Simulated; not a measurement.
Relaxation of [H8NSi3]+ (intended: bonds 8 H–Si, 3 N–Si; bond N2-Si3 stretched by 0.5 A). Method: B3LYP (VWN5)/def2-TZVP, restricted.

Input:
```yaml
crystal:
  periodic: [false, false, false]
  atoms:
    - { symbol: Si, position_ang: [-1.6138, 1.1112, -0.067] }
    - { symbol: N, position_ang: [-0.1817, 0.2601, -0.0005] }
    - { symbol: Si, position_ang: [-0.089, -2.0649, -0.1193] }
    - { symbol: Si, position_ang: [1.437, 1.0982, 0.1715] }
    - { symbol: H, position_ang: [-2.1344, 1.5821, -1.3386] }
    - { symbol: H, position_ang: [-2.3691, 1.4194, 1.1389] }
    - { symbol: H, position_ang: [0.4345, -2.3337, -1.4482] }
    - { symbol: H, position_ang: [-1.4895, -2.4488, 0.0488] }
    - { symbol: H, position_ang: [0.7747, -2.4614, 0.9821] }
    - { symbol: H, position_ang: [1.8892, 0.7545, 1.5125] }
    - { symbol: H, position_ang: [1.0721, 2.5045, 0.0256] }
    - { symbol: H, position_ang: [2.2705, 0.5789, -0.9058] }
basis:
  gaussian: { orbitals: def2-TZVP }
hamiltonian:
  xc: b3lyp5
total_charge: 1
magnetization:
  spin_polarized: false
relax:
  f_tol: 0.004
  max_steps: 150
  escape_saddle: false
```

Output:

```
[...]
the calculation of the forces begins
reference -25243.85970716 eV, -927.6947333356 hartree; 28, 28 occupied and 162, 162 virtual orbitals, 1290 factors
relax step   7: F+E_penalty+E_count = -25243.85938114 eV  Δ(F+E_penalty+E_count) = -6.394e-2 eV  max|allowed force component| = 5.291e-1 eV/Å  Δτ_max = 0.1999 Å  (29 SCF iters, accepted)
these checks for a lower state are left out or cut short: starts, cluster_reference, orbital_swaps, neighbouring_geometries, increment
integrals: 0.12 GiB planned
1290 factors; their error is unknown
mean field: 1.04 GiB planned
mean field evaluation 64: about -25243.9429 eV, gradient 1.9e-1 eV
mean field -25243.94313844 eV, -927.6977993783 hartree, gradient 8.8e-6 eV, S^2 0.000000; 0 other end points of the search recorded, 0 dependent functions left out
the calculation of the forces begins
reference -25243.94346404 eV, -927.6978113439 hartree; 28, 28 occupied and 162, 162 virtual orbitals, 1290 factors
relax step   8: F+E_penalty+E_count = -25243.94313844 eV  Δ(F+E_penalty+E_count) = -8.376e-2 eV  max|allowed force component| = 5.570e-1 eV/Å  Δτ_max = 0.1933 Å  (30 SCF iters, accepted)
these checks for a lower state are left out or cut short: starts, cluster_reference, orbital_swaps, neighbouring_geometries, increment
integrals: 0.12 GiB planned
1290 factors; their error is unknown
mean field: 1.04 GiB planned
mean field -25244.04104474 eV, -927.7013973686 hartree, gradient 8.1e-6 eV, S^2 0.000000; 0 other end points of the search recorded, 0 dependent functions left out
the calculation of the forces begins
reference -25244.04136923 eV, -927.7014092934 hartree; 28, 28 occupied and 162, 162 virtual orbitals, 1290 factors
relax step   9: F+E_penalty+E_count = -25244.04104474 eV  Δ(F+E_penalty+E_count) = -9.791e-2 eV  max|allowed force component| = 5.866e-1 eV/Å  Δτ_max = 0.2000 Å  (28 SCF iters, accepted)
these checks for a lower state are left out or cut short: starts, cluster_reference, orbital_swaps, neighbouring_geometries, increment
integrals: 0.12 GiB planned
1290 factors; their error is unknown
mean field: 1.04 GiB planned
mean field -25244.14061923 eV, -927.7050566635 hartree, gradient 7.2e-6 eV, S^2 0.000000; 0 other end points of the search recorded, 0 dependent functions left out
the calculation of the forces begins
reference -25244.14094230 eV, -927.7050685362 hartree; 28, 28 occupied and 162, 162 virtual orbitals, 1290 factors
relax step  10: F+E_penalty+E_count = -25244.14061923 eV  Δ(F+E_penalty+E_count) = -9.957e-2 eV  max|allowed force component| = 3.706e-1 eV/Å  Δτ_max = 0.1936 Å  (29 SCF iters, accepted)
these checks for a lower state are left out or cut short: starts, cluster_reference, orbital_swaps, neighbouring_geometries, increment
integrals: 0.12 GiB planned
1290 factors; their error is unknown
mean field: 1.04 GiB planned
mean field -25244.23025854 eV, -927.7083508477 hartree, gradient 6.3e-6 eV, S^2 0.000000; 0 other end points of the search recorded, 0 dependent functions left out
the calculation of the forces begins
reference -25244.23058008 eV, -927.7083626637 hartree; 28, 28 occupied and 162, 162 virtual orbitals, 1290 factors
relax step  11: F+E_penalty+E_count = -25244.23025854 eV  Δ(F+E_penalty+E_count) = -8.964e-2 eV  max|allowed force component| = 2.806e-1 eV/Å  Δτ_max = 0.2000 Å  (28 SCF iters, accepted)
these checks for a lower state are left out or cut short: starts, cluster_reference, orbital_swaps, neighbouring_geometries, increment
integrals: 0.12 GiB planned
1290 factors; their error is unknown
mean field: 1.04 GiB planned
mean field evaluation 96: about -25244.2975 eV, gradient 6.6e-6 eV
mean field -25244.29750715 eV, -927.7108221883 hartree, gradient 6.6e-6 eV, S^2 0.000000; 0 other end points of the search recorded, 0 dependent functions left out
the calculation of the forces begins
reference -25244.29782685 eV, -927.7108339371 hartree; 28, 28 occupied and 162, 162 virtual orbitals, 1290 factors
relax step  12: F+E_penalty+E_count = -25244.29750715 eV  Δ(F+E_penalty+E_count) = -6.725e-2 eV  max|allowed force component| = 1.956e-1 eV/Å  Δτ_max = 0.2000 Å  (29 SCF iters, accepted)
these checks for a lower state are left out or cut short: starts, cluster_reference, orbital_swaps, neighbouring_geometries, increment
integrals: 0.12 GiB planned
1290 factors; their error is unknown
mean field: 1.04 GiB planned
mean field -25244.33629532 eV, -927.7122476272 hartree, gradient 5.9e-6 eV, S^2 0.000000; 0 other end points of the search recorded, 0 dependent functions left out
the calculation of the forces begins
reference -25244.33661429 eV, -927.7122593493 hartree; 28, 28 occupied and 162, 162 virtual orbitals, 1290 factors
relax step  13: F+E_penalty+E_count = -25244.33629532 eV  Δ(F+E_penalty+E_count) = -3.879e-2 eV  max|allowed force component| = 1.069e-1 eV/Å  Δτ_max = 0.2000 Å  (28 SCF iters, accepted)
these checks for a lower state are left out or cut short: starts, cluster_reference, orbital_swaps, neighbouring_geometries, increment
integrals: 0.12 GiB planned
1290 factors; their error is unknown
mean field: 1.04 GiB planned
mean field -25244.34626718 eV, -927.7126140862 hartree, gradient 1.4e-5 eV, S^2 0.000000; 0 other end points of the search recorded, 0 dependent functions left out
the calculation of the forces begins
reference -25244.34658668 eV, -927.7126258279 hartree; 28, 28 occupied and 162, 162 virtual orbitals, 1290 factors
relax step  14: F+E_penalty+E_count = -25244.34626718 eV  Δ(F+E_penalty+E_count) = -9.972e-3 eV  max|allowed force component| = 1.583e-1 eV/Å  Δτ_max = 0.1613 Å  (28 SCF iters, accepted)
these checks for a lower state are left out or cut short: starts, cluster_reference, orbital_swaps, neighbouring_geometries, increment
integrals: 0.12 GiB planned
1290 factors; their error is unknown
mean field: 1.04 GiB planned
mean field -25244.34770713 eV, -927.7126670037 hartree, gradient 1.5e-5 eV, S^2 0.000000; 0 other end points of the search recorded, 0 dependent functions left out
the calculation of the forces begins
reference -25244.34802645 eV, -927.7126787382 hartree; 28, 28 occupied and 162, 162 virtual orbitals, 1290 factors
relax step  15: F+E_penalty+E_count = -25244.34770713 eV  Δ(F+E_penalty+E_count) = -1.440e-3 eV  max|allowed force component| = 7.222e-2 eV/Å  Δτ_max = 0.0207 Å  (28 SCF iters, accepted)
these checks for a lower state are left out or cut short: starts, cluster_reference, orbital_swaps, neighbouring_geometries, increment
integrals: 0.12 GiB planned
1290 factors; their error is unknown
mean field: 1.04 GiB planned
mean field -25244.34795587 eV, -927.7126761447 hartree, gradient 1.2e-5 eV, S^2 0.000000; 0 other end points of the search recorded, 0 dependent functions left out
the calculation of the forces begins
reference -25244.34827523 eV, -927.7126878808 hartree; 28, 28 occupied and 162, 162 virtual orbitals, 1290 factors
relax step  16: F+E_penalty+E_count = -25244.34795587 eV  Δ(F+E_penalty+E_count) = -2.487e-4 eV  max|allowed force component| = 2.799e-3 eV/Å  Δτ_max = 0.0084 Å  (23 SCF iters, accepted)
integrals: 0.12 GiB planned
1290 factors; their error is unknown
mean field: 1.04 GiB planned
mean field evaluation 128: about -25242.6307 eV, gradient 2.4e1 eV
mean field -25244.34795587 eV, -927.7126761447 hartree, gradient 1.3e-5 eV, S^2 0.000000; 1 other end points of the search recorded, 0 dependent functions left out
the calculation of the forces begins
reference -25244.34827523 eV, -927.7126878808 hartree; 28, 28 occupied and 162, 162 virtual orbitals, 1290 factors
Total energy: -25244.34827523 eV, -927.7126878808 hartree
Atom 0 at    -1.602661     0.930489    -0.044114 Å, force     0.002408    -0.001323     0.000098 eV/Å
Atom 1 at    -0.184342     0.106963    -0.005141 Å, force    -0.001065     0.000163     0.000157 eV/Å
Atom 2 at    -0.135028    -1.714470     0.121664 Å, force     0.002613     0.001024    -0.000450 eV/Å
Atom 3 at     1.426062     0.964944    -0.086149 Å, force     0.000952    -0.002799     0.000203 eV/Å
Atom 4 at    -1.588189     2.392563    -0.148122 Å, force    -0.001162    -0.001692     0.000012 eV/Å
Atom 5 at    -2.868932     0.195355     0.025443 Å, force     0.001088     0.001582     0.000054 eV/Å
Atom 6 at     0.544721    -2.190632    -1.093563 Å, force    -0.000527    -0.000309    -0.000460 eV/Å
Atom 7 at    -1.545320    -2.137073     0.193985 Å, force    -0.001830     0.000110    -0.000074 eV/Å
Atom 8 at     0.618727    -2.016711     1.348936 Å, force    -0.000951    -0.000255     0.000895 eV/Å
Atom 9 at     2.126431     0.639126     1.166422 Å, force    -0.000493     0.000920     0.000353 eV/Å
Atom 10 at     1.097329     2.396953    -0.204809 Å, force    -0.000301     0.001367    -0.000194 eV/Å
Atom 11 at     2.111703     0.432593    -1.274553 Å, force    -0.000732     0.001212    -0.000594 eV/Å
Dipole moment:    -0.614540     0.356761    -0.016890 e Å
```

Vibrations at the relaxed geometry, end of the output:

```
Atom 4 at    -1.588189     2.392562    -0.148121 Å, force    -0.001172    -0.001667     0.000013 eV/Å
Atom 5 at    -2.868932     0.195355     0.025443 Å, force     0.001088     0.001573     0.000029 eV/Å
Atom 6 at     0.544721    -2.190632    -1.093563 Å, force    -0.000612    -0.000398    -0.000507 eV/Å
Atom 7 at    -1.545320    -2.137073     0.193985 Å, force    -0.001824     0.000017    -0.000040 eV/Å
Atom 8 at     0.618727    -2.016711     1.348936 Å, force    -0.000859    -0.000155     0.000851 eV/Å
Atom 9 at     2.126431     0.639126     1.166422 Å, force    -0.000407     0.000956     0.000409 eV/Å
Atom 10 at     1.097329     2.396953    -0.204809 Å, force    -0.000288     0.001384    -0.000193 eV/Å
Atom 11 at     2.111703     0.432593    -1.274553 Å, force    -0.000850     0.001103    -0.000515 eV/Å
Dipole moment:    -0.614541     0.356764    -0.016890 e Å
Vibrations: 35.33 122.70 184.40 210.19 240.76 294.01 452.26 612.47 630.69 664.01 672.23 702.90 730.21 852.98 939.49 942.12 943.61 946.93 953.02 961.95 981.40 1122.18 2266.51 2268.66 2290.01 2293.93 2296.46 2300.20 2301.33 2352.58 cm⁻¹, zero-point energy 2.018803 eV
```

Outcome: the intended bonds are there; minimum. Bonds are judged by distance (1.2 times the sum of covalent radii, 1.32 for bridging hydrogen, 1.5 where pieces are held stiffly; atoms across a flat four-ring of two O, N, S or halogen bridges, and doubly bridged s-block atoms, are not joined).
